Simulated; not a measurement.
Values are calculated unless marked as measured or tabulated.
All-electron atom: Lu2+ in [Kr] 4d10 4f14 5p6 6s1 5d2 (not the ground configuration). Code: a radial shooting solver on a logarithmic mesh with Libxc functionals. Model: scalar-relativistic Kohn-Sham, BLYP, spin-polarised, spherical densities, finite nucleus; open shells are filled with parallel spins first (spin-orbit coupling, left out, can overturn this in heavy ions); Fermi nuclear charge, rms radius 5.37 fm.

Normalised radial functions P(r) = r R(r), r in bohr:

r          4f down    6s up
0.0009547   0.0000   0.0211
0.001284    0.0000   0.0265
0.00174     0.0000   0.0331
0.002339    0.0000   0.0406
0.00317     0.0000   0.0491
0.004262    0.0000   0.0575
0.005776    0.0000   0.0649
0.007765    0.0000   0.0688
0.01052     0.0001   0.0662
0.01426     0.0002   0.0526
0.01918     0.0007   0.0251
0.02599     0.0020  -0.0181
0.03494     0.0054  -0.0673
0.04736     0.0149  -0.1043
0.06367     0.0374  -0.0971
0.08629     0.0898  -0.0232
0.116       0.1930   0.0898
0.1572      0.3789   0.1557
0.2131      0.6501   0.0698
0.2865      0.9453  -0.1255
0.3883      1.1665  -0.2239
0.522       1.1952  -0.0539
0.7075      1.0260   0.2542
0.9512      0.7531   0.3564
1.289       0.4634   0.0865
1.733       0.2396  -0.3685
2.349       0.0967  -0.6769
3.183       0.0289  -0.6214
4.28        0.0059  -0.3420
5.8         0.0006  -0.1049
7.798       0.0000  -0.0169

4f down: eigenvalue -34.803 eV, 0 radial nodes, <r> = 0.696 bohr, 90 % of the charge inside 1.18 bohr. 6s up: eigenvalue -19.657 eV, 5 radial nodes at r = 0.0231, 0.0920, 0.238, 0.551, 1.37 bohr, <r> = 2.87 bohr, 90 % of the charge inside 4.11 bohr.

Timing: the calculation behind this took 0.31 s of wall time on one thread (processor not recorded).
